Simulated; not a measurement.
Reactions of FH5O3Si2, SMILES `O[SiH](O)[SiH](O)F`.

Program: an electronic-structure code. Geometries: PBE0-D4/def2-TZVP. ΔE: electronic, gas phase. CCSD(T)/CBS is the MP2 limit (def2-TZVPP, def2-QZVPP) plus CCSD(T) − MP2 in def2-TZVPP, frozen cores. This one scheme is used for every species. DFT in def2-TZVPP. Open shells (•) are unrestricted, without spin–orbit coupling. def2 core potentials past Kr. For Ge, I, Sn outer-core shells are correlated without core-valence functions, which leaves a few kJ/mol of doubt a bond. Scalar relativity is left out up to krypton. One conformer a species, not always the lowest.

```tsv
reaction	CCSD(T)/CBS(def2) (kcal/mol)
`O[SiH](O)[SiH](O)F` + `C=C[SiH](F)F` → `C=C[SiH](O)F` + `O[SiH](O)[SiH](F)F`	?
`O[SiH](O)[SiH](O)F` + HCl → `O[Si@H](Cl)[Si@@H](O)F` + H₂O	-0.7
`O[SiH](O)[SiH](O)F` + H–F → `O[SiH](O)F` + `O[SiH2]F`	-44.4
`O[SiH](O)[SiH](O)F` + `Fc1ccco1` → `O[Si@H](F)[Si@@H](O)F` + `Oc1ccco1`	-13.2
`O[SiH](O)[SiH](O)F` + `CI` → `O[SiH](F)I` + `C[SiH](O)O`	?
`O[SiH](O)[SiH](O)F` + `CO[SiH2]F` → `O[SiH2][SiH](O)F` + `OCO[SiH2]F`	38.5
`O[SiH](O)[SiH](O)F` → `O[SiH](O)O[SiH2]F`	-38.3
`O[SiH](O)[SiH](O)F` + `[NH2][GeH3]` → `O[SiH](O)[NH][GeH3]` + `O[SiH2]F`	-26.2
`O[SiH](O)[SiH](O)F` + `C=[CH][SnH2][Cl]` → `C=C[Si@@H](O)[Si@@H](O)F` + `[OH][SnH2][Cl]`	16.2
`O[SiH](O)[SiH](O)F` → `O[SiH]F`• + `O[SiH]O`•	?
```

Question: Fill in the missing values. (Best estimate.)

Answer: The calculation gave: `O[SiH](O)[SiH](O)F` + `C=C[SiH](F)F` → `C=C[SiH](O)F` + `O[SiH](O)[SiH](F)F`: +2.1 kcal/mol; `O[SiH](O)[SiH](O)F` + `CI` → `O[SiH](F)I` + `C[SiH](O)O`: -39.6 kcal/mol; `O[SiH](O)[SiH](O)F` → `O[SiH]F`• + `O[SiH]O`•: +82.6 kcal/mol.

Largest T1 diagnostic: 0.015, for `O[SiH]O`•.

Wall-clock times of runs on species here (2 to 11 atoms): CCSD(T)/def2-QZVPP single point (5 runs), 0.75 to 63 s each on 2 to 4 threads, plus one NVIDIA H100 GPU for one of the runs; PBE0-D4/def2-TZVP vibrational analysis (22 runs), 0.8 s to 3.6 min each on 2 to 4 threads. They ran on various Arm Neoverse and Intel Xeon processors (where recorded). Some hosts and some GPUs were shared, so the times are rough. The program was a development build.
